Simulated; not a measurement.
Values are calculated unless marked as measured or tabulated.
All-electron atom: Ge17+ in [Ne] 3s2 3p3 (the NIST ground configuration).

Code: a radial shooting solver on a logarithmic mesh with Libxc functionals. Model: scalar-relativistic Kohn-Sham, LDA (Slater exchange, VWN5 correlation), spin-polarised, spherical densities, finite nucleus; open shells are filled with parallel spins first; Fermi nuclear charge, rms radius 4.0742 fm.

Energy parts (eV):
part                       energy
total                  -52835.304
kinetic                 53867.958
electron-nucleus      -117046.061
Hartree                 11882.225
exchange-correlation    -1539.426

Orbitals (lengths in bohr, moments of r in powers of bohr; r(90%) holds 90 % of the orbital's charge):
orbital,occ.,eigenvalue (eV),r(90%),<r^2>
1s up,1,-11586.71,0.0841,0.002981
1s down,1,-11583.25,0.0841,0.002981
2s up,1,-2001.216,0.322,0.05117
2s down,1,-1997.890,0.321,0.05103
2p up,3,-1834.096,0.296,0.04042
2p down,3,-1830.095,0.296,0.04034
3s up,1,-692.7620,0.778,0.3252
3s down,1,-681.4834,0.781,0.3277
3p up,3,-639.9841,0.779,0.3183
3p down,0,-628.7040,0.783,0.3210

The highest occupied level is 3p up at -639.98 eV. Summed over all electrons, <r^2> = 1.958 bohr^2, which gives a Langevin (diamagnetic) susceptibility term of -1.55 x 10^-6 cm^3/mol. The density falls to 0.001 e/bohr^3 at r = 1.36 bohr.

The run behind this needed 0.12 s of wall time on one thread (processor not recorded).
